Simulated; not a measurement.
Reactions of `C=[CH][In]([F])[F]`.

Isolated molecules relaxed with PBE0-D4/def2-TZVP; ΔE leaves out vibrations. CCSD(T)/CBS is the MP2 limit (def2-TZVPP, def2-QZVPP) plus CCSD(T) − MP2 in def2-TZVPP, frozen cores. This one scheme is used for every species. DFT in def2-TZVPP. Elements past krypton have def2 core potentials. For Br, In, Se outer-core shells are correlated without core-valence functions, which leaves a few kJ/mol of doubt a bond. Scalar relativity is left out up to krypton. One conformer a species, not always the lowest.

```csv
reaction,PBE-D4 (kcal/mol)
`C=[CH][In]([F])[F]` + `C[SeH]` → `C[Se][In]([F])[F]` + ethylene,-26.3
`C=[CH][In]([F])[F]` + H₂Se → `[F][In]([F])[SeH]` + ethylene,-26.1
`C=[CH][In]([F])[F]` + `F[SiH2]O[SiH3]` → `C=C[SiH](F)O[SiH3]` + `[F][InH][F]`,-6.1
`C=[CH][In]([F])[F]` + `[OH][AlH2]` → `C=C[O][AlH2]` + `[F][InH][F]`,9.3
`C=[CH][In]([F])[F]` + ethanol → `CC[O][In]([F])[F]` + ethylene,-3.1
`C=[CH][In]([F])[F]` + NH₃ → `[NH2][In]([F])[F]` + ethylene,-0.9
`C=[CH][In]([F])[F]` + HBr → `[F][In]([F])[Br]` + ethylene,-27.0
`C=[CH][In]([F])[F]` + `ClB[SeH]` → `[F][In]([F])[SeH]` + `C=CBCl`,-14.6
```

Q: Give the CCSD(T)/CBS values in the same order. (Estimate.)

A: Computed: -26.5, -26.5, -4.6, 13.6, -4.2, -1.9, -28.4, -14.9 kcal/mol.

Largest T1 diagnostic: 0.017, for `[F][InH][F]`.

Wall times of runs on species here: PBE0-D4/def2-TZVP vibrational analysis (19 runs), 3.5 s to 3.6 min each. They ran on 2 to 4 threads of various AMD EPYC and Arm Neoverse processors (where recorded), plus one NVIDIA H100 GPU for one of the runs. Some shared hosts and GPUs; development build.
